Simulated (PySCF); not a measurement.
Job file and geometry (Å, from GFN2-xTB) of an NMR shielding run on `B[CH2][Ga-]1([C]#C)[Cl+][BH2-][Cl+]1`, C$_{3}$H$_{7}$B$_{2}$Cl$_{2}$Ga, PySCF 2.14.0, density-fitted response routines, GIAO PBE0/pcSseg-1 NMR shielding, non-relativistic, gas phase; density fitting, a coarse starting grid and PySCF grid level 2 are the driver's defaults:

```
$ OMP_NUM_THREADS=1 python probes_run.py task.json out

{"job": {"kind": "nmr", "xc": "PBE0", "basis": "pcSseg-1"}, "charge": 0, "multiplicity": 1}
B     -1.973410    -1.218651     1.360821
C     -0.611646    -0.636646     1.781295
Ga     0.011302     0.270930     0.049174
C     -0.878813     1.701558    -0.964350
C     -1.414444     2.578989    -1.596811
Cl     0.929957    -1.183474    -1.485209
B      2.638168    -0.447101    -1.177978
Cl     2.259538     0.843429     0.137808
H     -2.940598    -0.559152     1.433949
H     -2.040533    -2.299421     0.909908
H      0.179525    -1.355588     2.020266
H     -0.636603     0.149723     2.542068
H     -1.885586     3.343532    -2.151122
H      3.346510    -1.272585    -0.726233
H      3.012220     0.092447    -2.155499
```

Question: What does the program print?

Answer: 
```
coarse grid: 63256 points
cycle   1  E = -3012.3015461152  dE =  1.971e-01  |g| = 1.121e+00  |ddm| = 3.779e+00
cycle   2  E = -3012.1973680982  dE =  1.042e-01  |g| = 1.394e+00  |ddm| = 1.829e+00
cycle   3  E = -3012.4461746123  dE = -2.488e-01  |g| = 1.140e-01  |ddm| = 1.180e+00
cycle   4  E = -3012.4454101196  dE =  7.645e-04  |g| = 1.190e-01  |ddm| = 1.611e-01
cycle   5  E = -3012.4489978893  dE = -3.588e-03  |g| = 1.259e-02  |ddm| = 7.972e-02
cycle   6  E = -3012.4490348148  dE = -3.693e-05  |g| = 2.695e-03  |ddm| = 1.499e-02
cycle   7  E = -3012.4490365878  dE = -1.773e-06  |g| = 7.126e-04  |ddm| = 3.095e-03
final grid: 130432 points
cycle   8  E = -3012.4490739519  dE =  3.641e-08  |g| = 8.867e-04  |ddm| = 2.039e-03
cycle   9  E = -3012.4490737731  dE =  1.788e-07  |g| = 1.199e-03  |ddm| = 1.882e-03
cycle  10  E = -3012.4490741646  dE = -3.915e-07  |g| = 1.763e-04  |ddm| = 1.070e-03
cycle  11  E = -3012.4490741723  dE = -7.716e-09  |g| = 3.475e-05  |ddm| = 1.370e-04
cycle  12  E = -3012.4490741726  dE = -3.097e-10  |g| = 4.992e-06  |ddm| = 2.946e-05
converged SCF energy = -3012.4490741726

GIAO shielding tensors (ppm)
atom      isotropic    diamagn.    paramagn.     s11        s22        s33       span
  0 B       21.738     190.993    -169.255    -56.573    -16.154    137.942    194.515
  1 C      137.654     256.779    -119.125     70.974    147.195    194.794    123.821
  2 Ga    1482.025    2638.719   -1156.694   1288.079   1341.183   1816.813    528.734
  3 C       89.608     266.473    -176.865    -11.796     -7.802    288.423    300.219
  4 C       84.508     260.283    -175.775      0.596      2.544    250.383    249.787
  5 Cl     881.733    1149.979    -268.246    648.359    937.230   1059.609    411.250
  6 B      103.907     185.372     -81.465     96.281     98.535    116.905     20.623
  7 Cl     884.059    1149.481    -265.422    648.624    939.480   1064.073    415.449
  8 H       24.188      28.685      -4.496     16.818     25.897     29.849     13.031
  9 H       24.233      28.962      -4.729     16.547     26.042     30.109     13.561
 10 H       28.431      30.917      -2.487     25.140     26.428     33.725      8.585
 11 H       28.757      29.995      -1.238     25.378     26.069     34.824      9.446
 12 H       29.713      33.082      -3.369     24.246     24.530     40.363     16.116
 13 H       27.568      27.986      -0.418     23.146     27.279     32.279      9.133
 14 H       27.549      27.920      -0.371     23.179     27.101     32.366      9.187
```

Relativistic effects, spin–orbit coupling among them, are left out; they matter for Ga and for the light atoms bonded to it.

Size and cost of the density-fitted run: 209 basis functions, 79 s wall time on 1 thread of an Arm Neoverse N1, shared host; peak memory 1 GiB.
